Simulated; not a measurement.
Bond length: PBE against PBE0 for 9 species with N–Si bonds (Å; each level at its own relaxed geometries; where no basis is named, def2-TZVP; DFT functionals carry a dispersion term only where D3 is named).

```tsv
species	quantity	PBE
CH9NSi2 (SMILES C[SiH2][SiH2]N), singlet	mean N–Si bond	1.746
C2H11NSi2 (SMILES CC[SiH2][SiH2]N), singlet	mean N–Si bond	1.748
CH7NSi (SMILES C[SiH2]N), singlet	mean N–Si bond	1.741
H3NSi3, N[Si]1=[Si]=[SiH]1 (Cs), singlet	mean N–Si bond	1.705
disilazane (SMILES [SiH3]N[SiH3]), singlet	mean N–Si bond	1.740
H9NSi3 (SMILES N[SiH2][SiH2][SiH3]), singlet	mean N–Si bond	1.741
C2H9NSi (SMILES CN(C)[SiH3]), singlet	mean N–Si bond	1.734
H7NSi3 (SMILES N1[SiH2][SiH2][SiH2]1), singlet	mean N–Si bond	1.756
cyclotrisilazane, singlet	mean N–Si bond	1.742
```

Question: In which direction, and by how much, should these PBE values differ from PBE0?

Answer: Over these rows PBE lies above PBE0 in 9 and below it in 0. Mean signed difference +0.016 Å (median +0.016), mean absolute 0.016 Å. Range: +0.014 (disilazane (SMILES [SiH3]N[SiH3]), singlet) to +0.017 (CH9NSi2 (SMILES C[SiH2][SiH2]N), singlet); nearest: disilazane (SMILES [SiH3]N[SiH3]), singlet; H7NSi3 (SMILES N1[SiH2][SiH2][SiH2]1), singlet.

| species | quantity | PBE | PBE0 | PBE − PBE0 |
|---|---|---|---|---|
| disilazane (SMILES [SiH3]N[SiH3]), singlet | mean N–Si bond | 1.740 | 1.726 | +0.014 |
| H7NSi3 (SMILES N1[SiH2][SiH2][SiH2]1), singlet | mean N–Si bond | 1.756 | 1.741 | +0.014 |
| C2H9NSi (SMILES CN(C)[SiH3]), singlet | mean N–Si bond | 1.734 | 1.718 | +0.015 |
| cyclotrisilazane, singlet | mean N–Si bond | 1.742 | 1.727 | +0.015 |
| CH7NSi (SMILES C[SiH2]N), singlet | mean N–Si bond | 1.741 | 1.725 | +0.016 |
| H3NSi3, N[Si]1=[Si]=[SiH]1 (Cs), singlet | mean N–Si bond | 1.705 | 1.689 | +0.016 |
| CH9NSi2 (SMILES C[SiH2][SiH2]N), singlet | mean N–Si bond | 1.746 | 1.729 | +0.017 |
| C2H11NSi2 (SMILES CC[SiH2][SiH2]N), singlet | mean N–Si bond | 1.748 | 1.731 | +0.017 |
| H9NSi3 (SMILES N[SiH2][SiH2][SiH3]), singlet | mean N–Si bond | 1.741 | 1.724 | +0.017 |

PBE0 is itself an approximate functional, so these are differences between two approximations. How the rows were picked: each rests on the lowest structure that PBE0 found for a species, here main-group singlets alone whose bonds of this kind lie within 0.06 Å of each other, and only if it has the bonds drawn (isomer and cluster sets apart). 13 such values of this class stand on points that pass the checks (modes over 15 cm⁻¹, clear bonding, no singlet with degenerate open orbitals and, where defined, T1 under 0.022 for singlets or 0.03 for open shells and <S²> within 0.1 of the pure value); species with a large T1 in CCSD(T) are not taken. For 12 of them PBE reaches like points (same bonds, angles within 12°, torsions within 30°, angle sums at three-coordinate atoms within 8°) that pass too; the other 1 are left out, so the spread may be understated. These 9, one a species, are a random draw from those not tabulated elsewhere. Differences are taken before rounding.
